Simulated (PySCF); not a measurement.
Species: C2H11B4N3.
Z-matrix (Å and degrees, PBE0-D3(BJ)/def2-SVP geometry), rows numbered from 1:
```
C 
B   1  1.5789
C   2  1.5790  1  117.60
N   2  1.4598  1  121.24  3   179.95
B   4  1.4478  2  120.88  1    15.87
N   5  1.4234  4  119.60  2   179.58
B   6  1.4251  5  123.06  4     1.02
N   7  1.4251  6  116.42  5    -0.29
B   8  1.4233  7  123.05  6    -0.85
H   1  1.0986  2  115.22  3  -151.06
H   1  1.1011  2  111.11  3   -26.21
H   1  1.1061  2  108.19  3    89.67
H   3  1.1009  2  111.35  1   -25.81
H   3  1.1064  2  108.07  1    90.20
H   3  1.0987  2  115.12  1  -150.86
H   5  1.2063  4  121.50  2     0.92
H   6  1.0114  5  118.04  4  -178.86
H   7  1.2088  6  121.81  5   179.70
H   8  1.0114  7  118.89  6   179.69
H   9  1.2064  4  121.49  2     0.70
```

The computed photoelectron lines, unassigned: B 1s: 195.52 (area 1), 195.70 (area 2), 195.84 (area 1) eV; C 1s: 289.69 eV; N 1s: 404.06 (area 1), 404.66 (area 2) eV.

Method used: delta-SCF UKS SCAN, pcX-2 on the ionised atom, pcseg-1 elsewhere, spin-free X2C (PySCF 2.14.0). Isolated species at its PBE0-D3(BJ)/def2-SVP geometry, gas phase.

(1) Order the nitrogen atoms by N 1s binding energy.

Results:

(1) 404.06 eV: N4 (boron-bound nitrogen); 404.66 eV: N6/N8 (boron-bound nitrogen). The listed N 1s values span 0.60 eV, from N4 (bonded to 3 B) to N6/N8 (bonded to H and 2 B).

Bonded neighbours of each site: C1/C3: 3 H and B; B2: N and 2 C; N4: 3 B; B5/B9: 2 N and H; N6/N8: H and 2 B; B7: 2 N and H.

Problem. Express the binding energy of N 1s of N6/N8 in atomic units and per mole.

Solution. 404.66 eV = 14.8710 Eh = 39044 kJ/mol.

Atoms equivalent by their bonding share one computed value, that of the first of them.

Cost: the PySCF run behind this (20 atoms in its input) took 5.1 min of wall time on one thread of Intel Xeon at 2.5 GHz, with a peak memory of 0.81 GiB. The host was shared with other jobs, which can slow a run.
